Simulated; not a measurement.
Harmonic frequencies (cm⁻¹) at PBE0-D4/def2-TZVP from the program: 130, 272, 448, 500, 628, 638, 692, 734, 808, 878, 954, 991, 1004, 1095, 1108, 1214, 1452, 1480, 2254, 2272, 2553, 2636, 3099, 3178.

(1) Which molecule is it?
A. `BN1C[SiH2]1`
B. `NB1C[SiH2]1`
C. `N=CB[SiH3]`
D. `[CH3][GaH][C](=N)F`

Results:

(1) A.

Wall times of runs on species here: PBE0-D4/def2-TZVP vibrational analysis (4 runs), 59 s to 4 min each. They ran on 2 threads of various AMD EPYC and Arm Neoverse processors, plus one NVIDIA H100 GPU for one of the runs. Shared hosts and GPUs; development build.
